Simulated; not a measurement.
Values are calculated unless marked as measured or tabulated.
Task: Species: the plutonium ion Pu38+. Configuration: [Kr] 4d10 4f10. Code: a radial shooting solver on a logarithmic mesh with Libxc functionals. Model: non-relativistic Kohn-Sham, PBE, spin-polarised, spherical densities, point nucleus; open shells are filled with parallel spins first (spin-orbit coupling, left out, can overturn this in heavy ions); relativity is left out, which matters for an element this heavy. Some entries of the table are withheld. Estimate them.

| orbital | occ. | eigenvalue (eV) | <r^2> (bohr^2) |
|---|---|---|---|
| 1s down | 1 | -106412.4 | 0.0003455 |
| 1s up | 1 | -106412.4 | 0.0003455 |
| 2s up | 1 | -19650.18 | 0.005295 |
| 2s down | 1 | -19649.69 | 0.005294 |
| 2p up | 3 | -19070.90 | 0.003885 |
| 2p down | 3 | -19070.61 | 0.003884 |
| 3s up | 1 | -5967.437 | 0.03158 |
| 3s down | 1 | -5959.764 | 0.03155 |
| 3p up | 3 | -5684.467 | 0.02876 |
| 3p down | 3 | -5677.548 | 0.02873 |
| 3d up | 5 | -5157.213 | 0.02169 |
| 3d down | 5 | -5152.323 | 0.02165 |
| 4s up | 1 | -2413.685 | (1) |
| 4s down | 1 | -2406.760 | (2) |
| 4p up | 3 | -2281.601 | 0.1316 |
| 4p down | 3 | -2274.593 | 0.1319 |
| 4d up | 5 | -2037.350 | 0.1265 |
| 4d down | 5 | -2029.953 | 0.1269 |
| 4f up | 7 | (3) | (4) |
| 4f down | 3 | (5) | (6) |

Result: 
(1) 4s up <r^2> (bohr^2): 0.1328
(2) 4s down <r^2> (bohr^2): 0.1330
(3) 4f up eigenvalue (eV): -1706.286
(4) 4f up <r^2> (bohr^2): 0.1092
(5) 4f down eigenvalue (eV): -1697.439
(6) 4f down <r^2> (bohr^2): 0.1098

Cost: the calculation behind this took 0.17 s of wall time on one thread (processor not recorded).
